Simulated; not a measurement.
All-electron atom: Pu52+ in [Kr] 4d6 (the NIST ground configuration).

Calculated with a radial shooting solver on a logarithmic mesh with Libxc functionals: Dirac Kohn-Sham, PBE, spin-unpolarised, spherical densities, finite nucleus; open shells fill j = l - 1/2 first; Fermi nuclear charge, rms radius 5.8948 fm.

Energy parts (hartree):
total: -27710.8130
kinetic: 34734.2502
electron-nucleus: -67662.8909
Hartree: 5605.2364
exchange-correlation: -387.4086

Orbitals (lengths in bohr, moments of r in powers of bohr; <r^-3> diverges for s and p1/2):
orbital  occ.  eigenvalue (hartree)      <r>      <r^2>  <r^-3>  <1/r>  small-component weight
1s1/2       2             -4577.062  0.01323  0.0002466       -  127.3                1.34e-01
2s1/2       2             -941.6891  0.05468   0.003615       -  32.35                3.17e-02
2p1/2       2             -913.2080  0.04412   0.002476       -  32.35                3.19e-02
2p3/2       4             -756.5543  0.05461   0.003635   38250  23.37                2.67e-02
3s1/2       2             -310.2228   0.1412    0.02297       -  11.87                1.11e-02
3p1/2       2             -297.3421   0.1324    0.02054       -  11.78                1.11e-02
3p3/2       4             -260.2019   0.1504    0.02627    9849  9.420                9.62e-03
3d3/2       4             -240.0370   0.1294    0.01958    1752  9.296                9.45e-03
3d5/2       6             -232.5459   0.1347    0.02108    1334  8.831                9.09e-03
4s1/2       2             -140.7169   0.2873    0.09316       -  5.543                4.79e-03
4p1/2       2             -134.9160   0.2825    0.09080       -  5.462                4.71e-03
4p3/2       4             -122.9381   0.3099     0.1089    3297  4.648                4.22e-03
4d3/2       4             -113.9928   0.2972     0.1013   583.6  4.523                4.05e-03
4d5/2       2             -111.5825   0.3046     0.1062   437.2  4.361                3.93e-03

The highest occupied level is 4d5/2 at -3036.3 eV. The density falls to 0.001 e/bohr^3 at r = 0.84 bohr. For comparison, the ionisation energy in NIST's Atomic Spectra Database is 3072 eV (theoretical). In exact Kohn-Sham theory the highest level is minus the ionisation energy; the functional's error, spin-orbit coupling or QED terms that a run lacks, the filling of open shells and the uncertainty of a tabulated value can all part the two. The electron density at the nucleus is 7.242e+06 e/bohr^3.

Beside tabulated values, note that spin-unpolarised runs miss the spin-polarisation part of the exchange energy of open shells.

Timing: the calculation behind this took 0.1 s (wall time) on one thread (processor not recorded).
